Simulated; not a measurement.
Reactions of CH₃GeN, SMILES `N#[C][GeH3]`.

Calculated with an electronic-structure code (gas phase, PBE0-D4/def2-TZVP geometries, no zero-point term in ΔE). CCSD(T)/CBS adds triple-zeta CCSD(T) − MP2 to the extrapolated MP2 energy (def2 sets, frozen cores). This one scheme is used for every species. DFT in def2-TZVPP. B3LYP here is the variant with VWN-RPA as its local correlation; programs differ in this. No spin–orbit coupling; open shells (•) take unrestricted orbitals. For Ga, Ge outer-core shells are correlated without core-valence functions, which leaves a few kJ/mol of doubt a bond. Scalar relativity is left out up to krypton. Each species was taken in one conformer, which may not be the lowest.

```json
{"reaction": "`N#[C][GeH3]` + `OCBCl` → `ClBC[O][GeH3]` + `C#N`", "CCSD(T)/CBS(def2) (kJ/mol)": "11"}
{"reaction": "`N#[C][GeH3]` + `[OH]`• → `N#[C][GeH2]`• + H₂O", "CCSD(T)/CBS(def2) (kJ/mol)": "-147"}
{"reaction": "`N#[C][GeH3]` + `CO[SiH2]S` → `CO[SiH2][S][GeH3]` + `C#N`", "CCSD(T)/CBS(def2) (kJ/mol)": "-30"}
{"reaction": "`N#[C][GeH3]` + `NCS` → `NC[S][GeH3]` + `C#N`", "CCSD(T)/CBS(def2) (kJ/mol)": "?"}
{"reaction": "`N#[C][GeH3]` + `[GeH3][SiH2][SiH2][SiH2][GeH3]` → `[GeH3][SiH2][SiH2][SiH2][GeH2][GeH3]` + `C#N`", "CCSD(T)/CBS(def2) (kJ/mol)": "-18"}
{"reaction": "`N#[C][GeH3]` + `[OH][GaH2]` → `N#C[O][GaH2]` + GeH₄", "CCSD(T)/CBS(def2) (kJ/mol)": "?"}
{"reaction": "`N#[C][GeH3]` + `BNC` → `B[N](C)[GeH3]` + `C#N`", "CCSD(T)/CBS(def2) (kJ/mol)": "25"}
{"reaction": "`N#[C][GeH3]` + furan → `N#Cc1ccco1` + GeH₄", "CCSD(T)/CBS(def2) (kJ/mol)": "36"}
```

Task: Fill in the missing values. (Best estimate.)

Result: Computed: `N#[C][GeH3]` + `NCS` → `NC[S][GeH3]` + `C#N`: -30.9 kJ/mol; `N#[C][GeH3]` + `[OH][GaH2]` → `N#C[O][GaH2]` + GeH₄: +83.6 kJ/mol.

Largest T1 diagnostic: 0.020, for `N#[C][GeH2]`•.

Wall-clock times of runs on species here (2 to 20 atoms): PBE0-D4/def2-TZVPP single point (20 runs), 0.2 to 6 s each on 2 to 4 threads, plus one NVIDIA H100 GPU for 3 of the runs; PBE0-D4/def2-TZVP vibrational analysis (16 runs), 0.8 s to 4.6 min each on 2 to 4 threads, plus one NVIDIA H100 GPU for 2 of the runs. They ran on various AMD EPYC, Arm Neoverse and Intel Xeon processors (where recorded). Some hosts and some GPUs were shared, and the program was a development build.
